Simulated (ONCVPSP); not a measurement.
# Building the ONCV potential for thorium (Th) (PW91, scalar-relativistic).

```
Element                 : thorium
Generator               : ONCVPSP 4.0.1
Type                    : optimised norm-conserving Vanderbilt (ONCV)
Functional              : PW91
Relativity              : scalar-relativistic
Frozen core             : [Xe] 4f14 5d10
Valence charge          : 12
Reference configuration : 6s2 6p6 6d2 (charge +2)
Partial waves           : 6s: rc 2.00 bohr, ncon 4, nbas 7, qcut 7.2 1/bohr, 2 projectors, debl 2 Ha; 6p: rc 2.15 bohr, ncon 3, nbas 7, qcut 3.4 1/bohr, 2 projectors, debl 3.7 Ha; 6d: rc 3.30 bohr, ncon 4, nbas 9, qcut 4.9 1/bohr, 2 projectors, debl 3.4 Ha; f scattering state at 0.36 Ha: rc 3.00 bohr, ncon 4, nbas 7, qcut 3.4 1/bohr, 2 projectors, debl 2.8 Ha
Local potential         : polynomial inside 1.45 bohr (lpopt 5, dvloc0 0 Ha)
Core correction         : Teter function fitted to the true core (icmod 2), fcfact 0.3
```

All-electron outer shells of the reference configuration (PW91, scalar-relativistic, ld1.x):

```tsv
shell	level (eV)	outermost node (bohr)	outermost maximum (bohr)
6p	-36.22	0.92	1.67
6d	-14.94	1.12	2.34
```

**Question.** Is a potential produced?

**Answer.** No. ONCVPSP 4.0.1 stopped with "ERROR pspot: first pseudo wave function has node, program will stop": the optimised pseudo-wave of the first projector has a node, so the radial equation cannot be inverted for a potential. It happened in the s channel.

The ONCVPSP run behind this lasted 0.4 s of wall time on one thread (processor not recorded).
